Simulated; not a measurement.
Spin polarisation of the 6d4 shell in Bh+. Start: [Rn] 5f14 6d(up 2, down 2) 7s2; electrons of 6d are moved from spin down to spin up, other shells keep equal spins. Method: scalar-relativistic Kohn-Sham, r2SCAN, spin-polarised, spherical densities, finite nucleus; meta-GGA in the generalised Kohn-Sham scheme; Fermi nuclear charge, rms radius of each element as measured or else 0.836 A^(1/3) + 0.57 fm; computed with a radial shooting solver on a logarithmic mesh with Libxc functionals. Estimate the energy gained and the exchange splitting at a moment of 4 Bohr magnetons.

Answer. At moment 4 the spin-polarisation energy is -3.257 eV and the 6d exchange splitting 3.255 eV, that is 0.814 eV per Bohr magneton; E = -I m^2/4 would give I = 0.814 eV.

Cost: of two timed runs behind this, the shorter took 0.44 s of wall time and the longer 0.47 s, on one thread (processor not recorded).
